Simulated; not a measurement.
**Abstraction of Cl: C2H5AlCl2 + GeH(CH3)Cl → C2H5AlCl + GeH(CH3)Cl2**

Gas-phase species: C2H5AlCl2 `C[CH2][Al]([Cl])[Cl]`, singlet; GeH(CH3)Cl, doublet; C2H5AlCl `C[CH2][Al][Cl]`, doublet; GeH(CH3)Cl2, singlet. A radical takes Cl: the energy is the difference in strength between the Al–Cl bond broken and the Ge–Cl bond made.

Shapes, held fixed at every level: PBE0-D4/def2-TZVP. Flexible molecules stand in one conformer, not always the lowest. Programs: an electronic-structure code. Electronic energies: no zero-point or thermal term.

| level | kind | ΔE (kJ/mol) | less CCSD(T)/def2-TZVPP | core time (sum over the molecules) |
| --- | --- | --- | --- | --- |
| MP2/def2-SVP | perturbation theory | +81.9 | +5.1 | – |
| PBE-D4/def2-TZVPP | GGA | +71.4 | -5.4 | 38 s |
| r2SCAN-D4/def2-TZVPP | meta-GGA | +79.7 | +2.9 | 78 s |
| BHLYP-D4/def2-TZVPP | global hybrid | +81.2 | +4.4 | 60 s |
| r2SCAN0-D4/def2-TZVPP | global hybrid | +79.9 | +3.1 | 88 s |
| wB97M-V/def2-TZVPP | range-separated hybrid | +88.9 | +12.1 | 2.7 min |
| wB97X-V/def2-TZVPP | range-separated hybrid | +79.5 | +2.7 | 2.1 min |
| CCSD(T)/def2-TZVPP | coupled cluster or CI | +76.8 | 0.0 | – |

The highest level, CCSD(T)/def2-TZVPP, gives ΔE = +76.8 kJ/mol; the levels span +71.4 to +88.9. The column of differences is taken from that level and isn't an error. No measured value is set beside it here. Open shells run unrestricted. Relativity is left out for Ge. Outer-core shells of Ge are correlated, in sets that cover them unevenly. Core time is wall time times threads, on shared x86 and Arm servers, and rough.

Time and hardware: 35 timed runs behind this (inputs of 7 to 10 atoms) needed 0.8 s to 3.2 min of wall time each (median 6 s), on 2 to 4 threads of various AMD EPYC and Intel Xeon processors (where recorded), plus one NVIDIA H100 GPU for one of the runs. Some hosts and some GPUs were shared, and the program was a development build.
